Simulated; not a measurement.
`[OH][Zn][SH]` + ethane → `C[CH2][Zn][SH]` + H₂O  (formal exchange of groups at a Zn–O bond)

Program: an electronic-structure code. Geometries: PBE0-D4/def2-TZVP. ΔE: electronic, gas phase. CCSD(T)/CBS adds triple-zeta CCSD(T) − MP2 to the extrapolated MP2 energy (def2 sets, frozen cores). This one scheme is used for every species. Functionals use def2-TZVPP. Scalar relativity is left out up to krypton. Each species was taken in one conformer, which may not be the lowest.

```
             level  ΔE (kJ/mol)
          BHLYP-D4         69.0
          PBE-QIDH         63.3
               PBE         61.3
            r2SCAN         67.3
              PBE0         61.3
     CCSD/def2-SVP         65.3
SCS-MP2/def2-TZVPP         67.6
     MP2/CBS(def2)         63.3
```

Task: What does CCSD(T)/CBS give? (An estimate is asked.)

Result: The calculation gave: +64.8 kJ/mol. The listed levels differ from it by 4.2, -1.5, -3.5, 2.5, -3.5, 0.5, 2.8, -1.5 kJ/mol.

Largest T1 diagnostic among the species: 0.016.

The D4 term adds −4.5 kJ/mol with B3LYP and −2.6 kJ/mol with PBE0; it sums over pairs of atoms, weighted by their polarisabilities, and B3LYP, whose exchange is more repulsive, gets the larger term. Leaving LDA and LC-ωPBE aside and taking each functional with its dispersion term where it has one, the values, not all of them listed here, spread over 13.6 kJ/mol, from revPBE-D4 to B97M-V. LDA lies −5.1 kJ/mol from PBE without D4.

B3LYP here is the variant with VWN-RPA as its local correlation; programs differ in this.

Wall-clock times of runs on species here (3 to 10 atoms): CCSD(T)/def2-SVP single point (2 runs), 0.15 to 0.5 s each; PBE0-D4/def2-TZVPP single point (4 runs), 0.2 to 7.5 s each; B97M-V/def2-TZVPP single point (4 runs), 0.55 to 16 s each; PBE0-D4/def2-TZVP vibrational analysis (4 runs), 0.8 s to 7.7 min each. They ran on 2 threads of AMD EPYC 7R13 (where recorded). Some hosts were shared with other jobs. The program was a development build.
